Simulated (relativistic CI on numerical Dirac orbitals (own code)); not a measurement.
**One change at a time: Sg LXI**

Base calculation: Dirac-Coulomb-Breit CI, separate exchange-only KLI orbitals for each configuration, model QED (radiative potential, 1s self-energy scaled to tabulated hydrogen-like ionisation energies), unscaled Slater integrals.

Configurations in the expansion (outside the closed core [Ar] 3d10): 4s2 4p6 4d10, 4s2 4p6 4d9 4f, 4s2 4p5 4d10 4f, 4s 4p6 4d10 4f, 4s2 4p6 4d9 5s, 4s2 4p6 4d9 5p, 4s2 4p6 4d9 5d, 4s2 4p5 4d10 5s, 4p6 4d10 4f2, 4p6 4d9 4f3, 4p5 4d10 4f3, 4p6 4d9 4f2 5s, 4p6 4d9 4f2 5p, 4p6 4d9 4f2 5d. Double excitations out of closed p, d and f shells are left out; levels of such configurations are missing from the list, as are those of other unlisted configurations, and high levels can miss mixing partners. These lack a partner that the ground configuration has and come out too high: 4s2 4p5 4d10 5s.

Variants: (1) non-relativistic limit; (2) one mean potential for all configurations. Shifts of the energy above 4s2 4p6 4d10 1S_0, in eV, for the lowest level and the first level of each name with at least 55 % of one term (blank where a level changes its place among those of its configuration and J or its character, or is not in the variant):

```
               Level     Base     Δ(1)   Δ(2)
   4s2 4p6 4d10 1S_0     0.00     0.00   0.00
4s2 4p6 4d9 4f 3P°_0   346.80    -6.49  -0.36
4s2 4p6 4d9 4f 3P°_1   353.10   -12.79  -0.36
4s2 4p6 4d9 4f 3F°_3   364.85           -0.35
4s2 4p6 4d9 4f 3H°_6   390.05   -40.59  -0.36
4s2 4p6 4d9 4f 3F°_4   398.81   -42.84  -0.36
4s2 4p6 4d9 4f 3G°_5   401.71           -0.36
4s2 4p6 4d9 4f 3H°_4   469.64           -0.36
4s2 4p6 4d9 4f 3G°_3   482.19  -120.29  -0.36
4s2 4p6 4d9 4f 1P°_1   523.32   -93.04  -0.38
4s2 4p5 4d10 4f 3D_1   798.06  -144.66  -0.60
4s2 4p5 4d10 4f 3D_2   807.08  -153.68  -0.60
4s2 4p5 4d10 4f 3G_5   837.01  -179.34  -0.61
4s2 4p5 4d10 4f 3F_4   848.08           -0.61
4s2 4p5 4d10 4f 1D_2   849.66           -0.61
 4s2 4p6 4d9 5s 3D_3  1099.22  +361.85  -0.78
 4s2 4p6 4d9 5s 1D_2  1101.35           -0.77
 4s2 4p6 4d9 5s 3D_1  1212.97  +248.11  -0.64
 4s2 4p6 4d9 5s 3D_2  1214.26           -0.63
4s2 4p6 4d9 5p 3F°_2  1314.65  +224.60  -0.70
4s2 4p5 4d10 4f 3G_3  1426.04           -0.63
4s2 4p6 4d9 5p 3F°_4  1459.46   +79.80  -0.64
```

At this charge energies of transitions that change n are usually good to better than 1 %, and those within a shell (Δn = 0) to a few per cent.

Ionisation energy from the two ground configurations alone: base 4094.56 eV. The NIST ASD value (theoretical) is 4095 eV.

LS names give the leading component of a level, which can be under half, so a name can repeat, a term be missing and a line seem to break the LS rules.

Cost: 3 timed runs behind this needed 1.8 to 3.2 s of wall time each, on one thread of Arm Neoverse N1. The hosts were shared, so the times are rough.
